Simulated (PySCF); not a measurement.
Job file and geometry (Å, from GFN2-xTB) of an NMR shielding run on `InChI=1S/CH7NSeSi3/c2-1-6(5)3-4/h6H,4-5H3/t6-/m0/s1`, GIAO PBE0/pcSseg-1 NMR shielding, non-relativistic, gas phase (PySCF); density fitting, a coarse starting grid and PySCF grid level 2 are the driver's defaults:

```
$ OMP_NUM_THREADS=1 python probes_run.py task.json out

{"job": {"kind": "nmr", "xc": "PBE0", "basis": "pcSseg-1"}, "charge": 0, "multiplicity": 1}
N      0.491388     2.020406     1.731964
C      0.077929     1.545164     0.774335
Si    -0.602014     0.697783    -0.749934
Si    -2.599646    -0.394519    -0.241606
Se     1.062616    -0.791027    -1.402049
Si     2.601259    -0.743119     0.288359
H     -0.548792     1.768132    -1.751951
H     -2.421265    -1.337456     0.864141
H     -3.099528    -1.120004    -1.408526
H     -3.587068     0.609282     0.154669
H      3.162313     0.598135     0.338420
H      3.558030    -1.754092    -0.130780
H      1.900388    -1.098198     1.515230
```

**Question.** Write the output of this run.

**Answer.** 
```
coarse grid: 54176 points
cycle   1  E = -3366.0106347809  dE = -7.541e-01  |g| = 7.433e-01  |ddm| = 3.515e+00
cycle   2  E = -3365.9029672836  dE =  1.077e-01  |g| = 8.516e-01  |ddm| = 9.920e-01
cycle   3  E = -3366.0144625195  dE = -1.115e-01  |g| = 4.778e-01  |ddm| = 8.261e-01
cycle   4  E = -3366.0627066279  dE = -4.824e-02  |g| = 4.533e-02  |ddm| = 2.595e-01
cycle   5  E = -3366.0630933242  dE = -3.867e-04  |g| = 1.636e-02  |ddm| = 6.490e-02
cycle   6  E = -3366.0631701670  dE = -7.684e-05  |g| = 3.536e-03  |ddm| = 2.508e-02
cycle   7  E = -3366.0631727088  dE = -2.542e-06  |g| = 8.240e-04  |ddm| = 5.266e-03
final grid: 108656 points
cycle   8  E = -3366.0631744037  dE =  8.724e-08  |g| = 1.151e-03  |ddm| = 2.935e-03
cycle   9  E = -3366.0631737338  dE =  6.699e-07  |g| = 2.120e-03  |ddm| = 3.318e-03
cycle  10  E = -3366.0631746942  dE = -9.604e-07  |g| = 4.422e-04  |ddm| = 1.754e-03
cycle  11  E = -3366.0631747393  dE = -4.509e-08  |g| = 4.516e-05  |ddm| = 4.043e-04
cycle  12  E = -3366.0631747397  dE = -3.793e-10  |g| = 4.745e-06  |ddm| = 4.154e-05
converged SCF energy = -3366.0631747397

GIAO shielding tensors (ppm)
atom      isotropic    diamagn.    paramagn.     s11        s22        s33       span
  0 N     -104.033     338.419    -442.452   -296.352   -291.386    275.640    571.992
  1 C       64.067     265.408    -201.341    -50.965    -45.416    288.581    339.547
  2 Si     400.806     879.707    -478.902    354.229    398.579    449.609     95.380
  3 Si     454.801     879.495    -424.694    441.315    450.831    472.257     30.942
  4 Se    2447.064    3005.158    -558.094   2189.110   2481.728   2670.353    481.243
  5 Si     406.618     880.100    -473.482    380.674    397.075    442.104     61.431
  6 H       26.140      27.825      -1.685     22.065     23.975     32.380     10.315
  7 H       27.884      29.128      -1.244     24.442     26.645     32.563      8.121
  8 H       28.095      28.385      -0.290     24.366     26.317     33.601      9.235
  9 H       27.949      28.016      -0.067     24.109     25.523     34.216     10.107
 10 H       26.769      29.479      -2.710     22.574     24.595     33.137     10.563
 11 H       27.034      28.807      -1.773     22.629     24.614     33.860     11.231
 12 H       26.799      30.470      -3.670     22.450     25.022     32.927     10.477
```

Relativistic effects, spin–orbit coupling among them, are left out; they matter for Se and for the light atoms bonded to it.

Size and cost of the density-fitted run: 182 basis functions, 66 s wall time on 1 thread of an Arm Neoverse N1, shared host; peak memory 0.77 GiB.
